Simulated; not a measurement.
Reactions of AlH6NSSi, SMILES `[NH2][AlH][SiH2]S`.

Program: an electronic-structure code. Geometries: PBE0-D4/def2-TZVP. ΔE: electronic, gas phase. CBS: MP2 limit from def2 TZ/QZ plus the TZ coupled-cluster correction, frozen cores. This one scheme is used for every species. Functionals use def2-TZVPP. One conformer a species, not always the lowest. Close contacts that the SMILES don't draw, and that count in the energies: H···B 1.32 Å in `CB[BH][AlH][NH2]`; S···Al 2.50 Å in `N[SiH2][AlH][SiH2]S`.

```json
{"reaction": "`[NH2][AlH][SiH2]S` + `CSS` → `[NH2][AlH][SiH3]` + `CSSS`", "PBE-D4 (kJ/mol)": "58"}
{"reaction": "`[NH2][AlH][SiH2]S` + `O[SiH3]` → `[SiH3]O[SiH2]S` + `[NH2][AlH2]`", "PBE-D4 (kJ/mol)": "-88"}
{"reaction": "`[NH2][AlH][SiH2]S` + `[SiH3]O[SiH3]` → `[NH2][AlH][SiH3]` + `[SiH3]O[SiH2]S`", "PBE-D4 (kJ/mol)": "-19"}
{"reaction": "`[NH2][AlH][SiH2]S` + `BF` → `[NH2][AlH][BH]F` + `[SiH3]S`", "PBE-D4 (kJ/mol)": "51"}
{"reaction": "`[NH2][AlH][SiH2]S` + `CBBOC` → `CO[SiH2]S` + `CB[BH][AlH][NH2]`", "PBE-D4 (kJ/mol)": "-7"}
{"reaction": "`[NH2][AlH][SiH2]S` + CH₃NH₂ → `C[NH][AlH][NH2]` + `[SiH3]S`", "PBE-D4 (kJ/mol)": "-61"}
{"reaction": "`[NH2][AlH][SiH2]S` + `N[SiH3]` → `N[SiH2][AlH][SiH2]S` + NH₃", "PBE-D4 (kJ/mol)": "57"}
{"reaction": "`[NH2][AlH][SiH2]S` + `[SiH3]Cl` → `[NH2][AlH][SiH2][SiH2]Cl` + H₂S", "PBE-D4 (kJ/mol)": "26"}
{"reaction": "`[NH2][AlH][SiH2]S` + H₂O → `[NH2][AlH][OH]` + `[SiH3]S`", "PBE-D4 (kJ/mol)": "-108"}
{"reaction": "`[NH2][AlH][SiH2]S` + CH₄ → `[CH3][AlH][SiH2]S` + NH₃", "PBE-D4 (kJ/mol)": "103"}
```

(1) Give the CCSD(T)/CBS values in the same order. (Estimate.)

Largest T1 diagnostic: 0.014, for `[NH2][AlH][BH]F`.

Answers

(1) Computed: 73, -113, -17, 48, -6, -80, 84, 37, -129, 106 kJ/mol.

Wall-clock times of runs on species here (3 to 13 atoms): PBE-D4/def2-TZVPP single point (26 runs), 0.2 to 3.9 s each on 2 to 4 threads; PBE0-D4/def2-TZVP vibrational analysis (24 runs), 0.8 s to 3.9 min each on 2 to 4 threads, plus one NVIDIA H100 GPU for one of the runs. They ran on various AMD EPYC, Arm Neoverse and Intel Xeon processors (where recorded). Some hosts and some GPUs were shared, and the program was a development build.
